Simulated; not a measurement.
`B[SiH](Cl)O[SiH3]` → `BO[SiH3]` + `[SiH]Cl` at 600 K and 1 bar (silylene formation by 1,1-elimination).

Calculated with an electronic-structure code (gas phase, PBE0-D4/def2-TZVP geometries, no zero-point term in ΔE). CCSD(T)/CBS is the MP2 limit (def2-TZVPP, def2-QZVPP) plus CCSD(T) − MP2 in def2-TZVPP, frozen cores. This one scheme is used for every species. Each species was taken in one conformer, which may not be the lowest.

| species | CCSD(T)/CBS energy (Eh) | H − E (kJ/mol) | S (J/(mol·K)) |
| --- | --- | --- | --- |
| `B[SiH](Cl)O[SiH3]` | -1141.61292 | 233.1 | 513.3 |
| `BO[SiH3]` | -392.11480 | 178.4 | 358.6 |
| `[SiH]Cl` | -749.43948 | 44.3 | 282.6 |

H − E and S are ideal-gas, rigid-rotor, harmonic terms from PBE0-D4/def2-TZVP, for one conformer and one mirror image of each species. 1 Eh = 2625.50 kJ/mol, R = 8.31446 J/(mol·K).

Question: By hand: ΔE, ΔH, ΔS and ΔG.

Answer: ΔE = (-392.11480) + (-749.43948) − (-1141.61292) = 0.05864 Eh = 154.0 kJ/mol. Δ(H − E) = 178.4 + 44.3 − 233.1 = -10.4, so ΔH = 143.6 kJ/mol. ΔS = 358.6 + 282.6 − 513.3 = 127.9 J/(mol·K). ΔG = 143.6 − 600 × (127.9)/1000 = 66.9 kJ/mol.

Question: By hand: the equilibrium constant, and the temperature at which ΔG would vanish if ΔH and ΔS stayed fixed.

Answer: log₁₀ K = −ΔG/(RT ln 10) = -5.8. ΔG = 0 at ΔH/ΔS = 1123 K.

The number of gas molecules changes by +1, which sets the sign of ΔS. A doubt of 5 kJ/mol in ΔE shifts log₁₀ K by 0.4 here. Other conformers and mirror images would add mixing entropy, several J/(mol·K) or more a flexible species. Modes under 60 cm⁻¹, often nearly free rotors, make the harmonic entropy too high. These are equilibria of isolated gas molecules and say nothing of rates. Largest T1 diagnostic: 0.013 (customary marks: 0.02 for closed shells, 0.045 for open ones).

Wall-clock times of runs on species here (3 to 11 atoms): PBE0-D4/def2-TZVPP single point (3 runs), 0.91 to 3.7 s each on 2 to 4 threads; CCSD(T)/def2-TZVPP single point (3 runs), 2.2 s to 2.8 min each on 2 to 4 threads; MP2/def2-QZVPP single point (2 runs), 4.2 to 23 s each on 4 threads; PBE0-D4/def2-TZVP vibrational analysis (3 runs), 11 s to 2.5 min each on 2 to 4 threads. The processor was Arm Neoverse V2 (where recorded). Some hosts were shared, so the times are rough. The program was a development build.
